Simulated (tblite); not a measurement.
Species: C6H9FSeSi.
SMILES with atom numbers: `[CH:1]#[C:2][CH2:3]/[CH:4]=[C:5](\[CH2:6][F:7])[SiH2:8][SeH:9]` (hydrogens: H10 on C1; H11, H12 on C3; H13 on C4; H14, H15 on C6; H16, H17 on Si8; H18 on Se9)

Computed with GFN2-xTB (tblite), gas phase: L-BFGS steps from a force-field or distance-geometry start until the largest atomic force falls under 0.01 eV/Å.

Step 23: E = -734.5054 eV
```
atom  x, y, z in Å  |  force x, y, z in eV/Å
C1      3.3940    0.6316    1.1739    0.012  -0.005   0.016
C2      2.5801    0.7580    0.3068   -0.004   0.028   0.015
C3      1.5567    0.9008   -0.7145    0.010   0.017   0.022
C4      0.2215    0.5950   -0.1025    0.012  -0.034  -0.008
C5     -0.6402   -0.3679   -0.4140   -0.001  -0.039  -0.029
C6     -0.4265   -1.3759   -1.5034   -0.007  -0.058   0.000
F7     -0.4646   -2.6489   -0.9739   -0.035  -0.019   0.042
Si8    -2.1993   -0.6486    0.6262   -0.029  -0.035   0.003
Se9    -3.3181    1.3532    0.8608    0.049  -0.080   0.024
H10     4.1226    0.5229    1.9207   -0.002  -0.002  -0.013
H11     1.5528    1.9389   -1.0612    0.039   0.031  -0.049
H12     1.8051    0.2503   -1.5549   -0.055   0.007  -0.007
H13    -0.0286    1.2587    0.7173   -0.007   0.025   0.023
H14     0.5365   -1.2915   -2.0146    0.003   0.040   0.035
H15    -1.2370   -1.3375   -2.2414    0.000   0.054   0.004
H16    -3.1183   -1.5596   -0.0506    0.005   0.015  -0.008
H17    -1.8569   -1.0864    1.9781   -0.010   0.011  -0.034
H18    -2.4886    2.1134   -0.0234    0.022   0.044  -0.035
```

Step 24: E = -734.5066 eV
```
atom  x, y, z in Å  |  force x, y, z in eV/Å
C1      3.3933    0.6312    1.1733    0.006   0.000   0.006
C2      2.5804    0.7589    0.3055   -0.004   0.017   0.032
C3      1.5557    0.9011   -0.7139    0.012   0.023   0.003
C4      0.2201    0.5988   -0.1024    0.009  -0.039   0.008
C5     -0.6401   -0.3663   -0.4109   -0.020  -0.043  -0.027
C6     -0.4284   -1.3747   -1.4995    0.011  -0.050  -0.014
F7     -0.4701   -2.6481   -0.9728   -0.050  -0.026   0.047
Si8    -2.1989   -0.6514    0.6272   -0.035  -0.039   0.011
Se9    -3.3129    1.3520    0.8612    0.071  -0.047  -0.003
H10     4.1229    0.5238    1.9189    0.007  -0.004  -0.004
H11     1.5557    1.9377   -1.0634    0.030   0.050  -0.052
H12     1.8005    0.2489   -1.5535   -0.043  -0.004  -0.017
H13    -0.0314    1.2644    0.7154   -0.003   0.025   0.026
H14     0.5347   -1.2918   -2.0079    0.051   0.039   0.015
H15    -1.2341   -1.3312   -2.2420   -0.024   0.046   0.013
H16    -3.1162   -1.5614   -0.0546    0.007   0.021  -0.002
H17    -1.8576   -1.0961    1.9775   -0.014   0.018  -0.040
H18    -2.4824    2.1108   -0.0287   -0.010   0.015  -0.001
```

Problem. Estimate the geometry and energy of step 25. (The exact step hangs on the optimiser's Hessian estimate; all steps are aligned on step 24, rigid shifts and turns removed.)

Solution. E = -734.5078 eV, largest force 0.085 eV/Å
```
atom  x, y, z in Å  |  force x, y, z in eV/Å
C1      3.3928    0.6308    1.1729   -0.001   0.005  -0.005
C2      2.5805    0.7601    0.3048   -0.008   0.007   0.036
C3      1.5548    0.9019   -0.7134    0.004   0.026  -0.018
C4      0.2186    0.6016   -0.1019    0.001  -0.030   0.022
C5     -0.6401   -0.3656   -0.4083   -0.024  -0.032  -0.012
C6     -0.4301   -1.3746   -1.4959    0.027  -0.025  -0.020
F7     -0.4764   -2.6480   -0.9708   -0.058  -0.024   0.038
Si8    -2.1990   -0.6548    0.6280   -0.021  -0.034   0.003
Se9    -3.3063    1.3498    0.8614    0.081  -0.003  -0.024
H10     4.1234    0.5247    1.9172    0.016  -0.007   0.008
H11     1.5590    1.9373   -1.0665    0.016   0.050  -0.045
H12     1.7949    0.2473   -1.5524   -0.025  -0.009  -0.017
H13    -0.0342    1.2701    0.7139    0.001   0.008   0.015
H14     0.5338   -1.2915   -2.0011    0.082   0.023   0.001
H15    -1.2317   -1.3241   -2.2422   -0.036   0.026   0.021
H16    -3.1137   -1.5629   -0.0586   -0.002   0.017  -0.003
H17    -1.8582   -1.1055    1.9760   -0.016   0.019  -0.031
H18    -2.4768    2.1096   -0.0340   -0.037  -0.017   0.031
```

The energy changes by -0.0012 eV. The first-order estimate −F·Δx gives -0.0016 eV and the mean of the old and new forces, exact on a quadratic surface, -0.0011 eV. The step makes an angle of 71° with the force vector and moves no atom by more than 0.010 Å.

The cost below is that of the whole relaxation. On one thread, Arm Neoverse N1 (aarch64), on a shared host, this took 2.2 s of wall time.
